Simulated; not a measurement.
`C[B](F)[AlH2]` + HI → `CB(F)I` + `[AlH3]` at 298.15 K and 1 bar (cleavage of the B–Al bond).

Program: an electronic-structure code. Geometries: PBE0-D4/def2-TZVP. ΔE: electronic, gas phase. CCSD(T)/CBS adds triple-zeta CCSD(T) − MP2 to the extrapolated MP2 energy (def2 sets, frozen cores). This one scheme is used for every species. Elements past krypton have def2 core potentials. For I outer-core shells are correlated without core-valence functions, which leaves a few kJ/mol of doubt a bond.

| species | CCSD(T)/CBS energy (Eh) | H − E (kJ/mol) | S (J/(mol·K)) |
| --- | --- | --- | --- |
| `C[B](F)[AlH2]` | -407.68475 | 166.1 | 345.2 |
| HI | -298.03592 | 22.7 | 206.5 |
| `CB(F)I` | -461.98270 | 130.8 | 332.3 |
| `[AlH3]` | -243.78045 | 58.9 | 207.5 |

H − E and S are ideal-gas, rigid-rotor, harmonic terms from PBE0-D4/def2-TZVP, for one conformer and one mirror image of each species. 1 Eh = 2625.50 kJ/mol, R = 8.31446 J/(mol·K).

Q: By hand: ΔE, ΔH, ΔS and ΔG.

A: ΔE = (-461.98270) + (-243.78045) − (-407.68475) − (-298.03592) = -0.04248 Eh = -111.5 kJ/mol. Δ(H − E) = 130.8 + 58.9 − 166.1 − 22.7 = 0.9, so ΔH = -110.6 kJ/mol. ΔS = 332.3 + 207.5 − 345.2 − 206.5 = -11.9 J/(mol·K). ΔG = -110.6 − 298.15 × (-11.9)/1000 = -107.1 kJ/mol.

Q: By hand: the equilibrium constant, and the temperature at which ΔG would vanish if ΔH and ΔS stayed fixed.

A: log₁₀ K = −ΔG/(RT ln 10) = 18.8. ΔG = 0 at ΔH/ΔS = 9294 K, far beyond where these terms or the molecules hold.

The number of gas molecules stays the same, so ΔS is small and ΔH decides. A doubt of 5 kJ/mol in ΔE shifts log₁₀ K by 0.9 here. Other conformers and mirror images would add mixing entropy, several J/(mol·K) or more a flexible species. Modes under 60 cm⁻¹, often nearly free rotors, make the harmonic entropy too high. These are equilibria of isolated gas molecules and say nothing of rates. Largest T1 diagnostic: 0.013 (customary marks: 0.02 for closed shells, 0.045 for open ones).

Wall-clock times of runs on species here (2 to 9 atoms): PBE0-D4/def2-TZVP vibrational analysis (4 runs), 3.6 s to 2.4 min each; PBE0-D4/def2-TZVP relaxation (4 runs), 1.1 s to 2.2 min each. They ran on 2 threads of Arm Neoverse V1 (where recorded). Some hosts were shared, so the times are rough. The program was a development build.
